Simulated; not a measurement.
System: C₂H₄OS, charge 0, singlet. C2H4OS (1,3-oxathietane, SMILES C1OCS1).
B3LYP-D3(BJ)/def2-TZVP minimum from the program:
```
O
C 1 1.4261
H 2 1.0914 1 112.03
H 2 1.0914 3 110.61 1 125.76
C 1 1.4261 2 99.30 3 -117.51
H 5 1.0914 1 112.03 2 117.51
H 5 1.0914 6 110.61 1 -125.76
S 5 1.8456 6 113.52 7 -128.94
```
Charge 0, spin multiplicity 1.

Wanted: enthalpy of formation at 298 K (by atomisation, with harmonic B3LYP-D3(BJ) thermal terms and the atoms' measured values of the G2/97 table; no spin-orbit terms), in kJ/mol. UHF or UKS for unpaired electrons; spin-orbit terms are left out. Cores are frozen in correlated methods. Rows without X2C or -DK are non-relativistic. CBS(X,Y): correlation extrapolated as X^-3, Hartree-Fock from the larger set. A bracket is a step between two methods taken in the basis named. Functionals run without relativity, which enters their misses. 'core' is core correlation in cc-pwCVTZ (1s frozen past Ne), 'X2C' scalar relativity in cc-pVTZ-DK, both at CCSD(T). For partners of very few electrons the exact lower level stands in for a higher one.

```csv
level,program,enthalpy of formation at 298 K (kJ/mol),difference against the last row
B3LYP/def2-TZVPD,unnamed code,13.9,44.6
wB97M-V/def2-TZVPD,unnamed code,-36.7,-6.0
MP2/cc-pV(T+d)Z,unnamed code,2.3,33.0
"CCSD/CBS(cc-pV(T+d)Z,cc-pV(Q+d)Z)",unnamed code,46.0,76.7
CCSDT(Q)/cc-pV(D+d)Z,unnamed code,236.2,266.9
"CCSD(T)/CBS(cc-pV(T+d)Z,cc-pV(Q+d)Z) + [CCSDT(Q) - CCSD(T)]/cc-pV(D+d)Z + core + X2C",unnamed code,-30.7,0.0
```
